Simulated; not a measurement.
C2H8OSi2 can be A, `C[SiH]1CO[SiH2]1`, or B, `COC1[SiH2][SiH2]1`.

Gas-phase electronic energies from the program, PBE0-D4/def2-TZVP geometries. CCSD(T)/CBS adds triple-zeta CCSD(T) − MP2 to the extrapolated MP2 energy (def2 sets, frozen cores). DFT in def2-TZVPP. One conformer a species, not always the lowest.

**Question.** Which is lower in electronic energy at CCSD(T)/CBS, and by how much? (Estimate.)

**Answer.** The program gave: A, by 59.2 kcal/mol.

**Question.** Give E(B) − E(A) in kcal/mol with PBE0-D4, B2PLYP, CCSD/def2-TZVPP, PBE-D4, ωB97M-V, r2SCAN-D4, CCSD(T)/def2-TZVPP. (Estimate.)

**Answer.** Computed: PBE0-D4 56.7, B2PLYP 58.9, CCSD/def2-TZVPP 59.5, PBE-D4 54.1, ωB97M-V 58.9, r2SCAN-D4 56.9, CCSD(T)/def2-TZVPP 58.5. None reverses the order clearly.

Largest T1 diagnostic: 0.013.

In def2-TZVPP, CCSD(T) changes the Hartree–Fock value by −3.6 kcal/mol (the triples alone add −0.9 kcal/mol) and MP2 changes it by −1.6 kcal/mol. From PBE to PBE0 (25 % exact exchange), in def2-TZVPP and without D4, E(B) − E(A) moves by +2.6 kcal/mol.

Wall times of runs on species here (13 atoms): PBE-D4/def2-TZVPP single point (2 runs), 2.8 to 3 s each; CCSD(T)/def2-TZVPP single point (2 runs), 3.6 to 4 min each. They ran on 4 threads of Arm Neoverse V2 or Intel Xeon 6975P-C. The hosts were shared, so the times are rough. The program was a development build.
